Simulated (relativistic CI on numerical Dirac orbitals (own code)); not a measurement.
## Electric-dipole transitions in Fr63+

These numbers are calculated, not measured: Dirac-Coulomb-Breit CI, KLI orbitals optimised for each configuration, model QED (radiative potential, 1s self-energy scaled to tabulated hydrogen-like ionisation energies), unscaled Slater integrals (own radial code, finite nucleus).

Configuration list (outside the closed core [Ne]): 3s²3p⁶3d⁶, 3s²3p⁵3d⁷, 3s²3p⁴3d⁸, 3s3p⁶3d⁷, 3p⁶3d⁸, 3s3p⁵3d⁸, 3s²3p⁶3d⁵4s, 3s²3p⁶3d⁵4p, 3s²3p⁴3d⁷4s, 3s²3p⁶3d⁵4d, 3s²3p⁴3d⁷4p, 3s²3p⁵3d⁶4s, 3s²3p⁶3d⁵4f, 3s²3p⁴3d⁷4d, 3s3p⁵3d⁷4s, 3s²3p⁵3d⁶4p, 3s²3p⁶3d⁴4s², 3s²3p⁵3d⁶4d, 3s3p⁶3d⁶4s, 3p⁶3d⁷4s, 3s²3p⁶3d⁵5s, 3p⁶3d⁷4p, 3p⁶3d⁷4d, 3s3p⁶3d⁵4s². Levels of other configurations are missing.

```tsv
λ vac (nm)	Lower	Upper	A (s⁻¹)	gf	Branching (%)
1.0514	3s²3p⁶3d⁶ ¹I6 [21]	3s²3p⁵3d⁷ ³G°5 [163]	1.47e+13	2.69e+00	61.2
1.0638	3s²3p⁵3d⁷ ³I°7 [54]	3s²3p⁴3d⁸ ³H6 [215]	1.87e+13	4.13e+00	70.6
1.0642	3s²3p⁶3d⁶ ³H6 [7]	3s²3p⁵3d⁷ ³G°5 [126]	1.42e+13	2.65e+00	64.7
1.0646	3s²3p⁶3d⁶ ³G5 [8]	3s²3p⁵3d⁷ ³G°5 [126]	5.88e+12	1.10e+00	26.8
1.0675	3s²3p⁶3d⁶ ⁵D3 [4]	3s²3p⁵3d⁷ ³F°4 [122]	5.18e+12	7.96e-01	26.8
1.0679	3s²3p⁶3d⁶ ⁵D4 [5]	3s²3p⁵3d⁷ ³F°4 [122]	6.41e+12	9.87e-01	33.2
1.0684	3s²3p⁶3d⁶ ¹G4 [12]	3s²3p⁵3d⁷ ³F°3 [137]	1.33e+13	1.59e+00	62.5
1.0768	3s²3p⁶3d⁶ ³G5 [8]	3s²3p⁵3d⁷ ³F°4 [122]	5.60e+12	8.76e-01	29.0
1.0826	3s²3p⁶3d⁶ ¹I6 [21]	3s²3p⁵3d⁷ ³I°6 [156]	7.35e+12	1.68e+00	80.7
1.1901	3s²3p⁵3d⁷ ⁵G°6 [34]	3s3p⁶3d⁷ ⁵F5 [181]	1.22e+13	2.85e+00	63.0
1.9954	3s²3p⁶3d⁶ ⁵D4 [5]	3s²3p⁵3d⁷ ³F°3 [69]	2.05e+12	8.57e-01	57.7
2.0076	3s²3p⁶3d⁶ ³F4 [1]	3s²3p⁵3d⁷ ³D°3 [44]	3.73e+12	1.58e+00	91.1
2.0110	3s²3p⁶3d⁶ ³G5 [8]	3s²3p⁵3d⁷ ³F°4 [71]	3.29e+12	1.79e+00	81.0
2.0151	3s²3p⁶3d⁶ ³H6 [7]	3s²3p⁵3d⁷ ³G°5 [70]	3.17e+12	2.13e+00	79.6
2.0524	3s²3p⁶3d⁶ ¹I6 [21]	3s²3p⁵3d⁷ ¹H°5 [95]	2.98e+12	2.07e+00	84.3
2.0597	3s²3p⁶3d⁶ ³F4 [1]	3s²3p⁵3d⁷ ³F°4 [41]	2.98e+12	1.70e+00	97.9
2.1025	3s²3p⁶3d⁶ ⁵D3 [4]	3s²3p⁵3d⁷ ⁵D°3 [58]	1.91e+12	8.84e-01	89.9
2.1128	3s²3p⁶3d⁶ ³H6 [7]	3s²3p⁵3d⁷ ³H°6 [62]	1.87e+12	1.63e+00	95.7
2.1184	3s²3p⁶3d⁶ ⁵D4 [5]	3s²3p⁵3d⁷ ³F°4 [56]	1.25e+12	7.56e-01	79.2
2.1230	3s²3p⁶3d⁶ ³P2 [2]	3s²3p⁵3d⁷ ³P°2 [40]	1.68e+12	5.67e-01	96.8
```

Terms are leading LS components. Brackets give the number of a level in order of energy, since labels repeat. The list gives strong lines, with weight on those to low levels, without lines whose two gauges differ by over a factor of 2.5, among the lowest 400 of 9826 levels, so that lines to higher ones, which can be the strongest, are missing. Levels whose partners in the same complex of configurations lie outside the list can be far off, and so can their lines. Rates are taken at the computed energies, electric ones in the length gauge.

At this charge energies of transitions that change n are usually good to better than 1 %, and those within a shell (Δn = 0) to a few per cent.

LS names give the leading component of a level, which can be under half, so a name can repeat, a term be missing and a line seem to break the LS rules.

Cost: the run behind this took 11 s on one thread (processor not recorded).
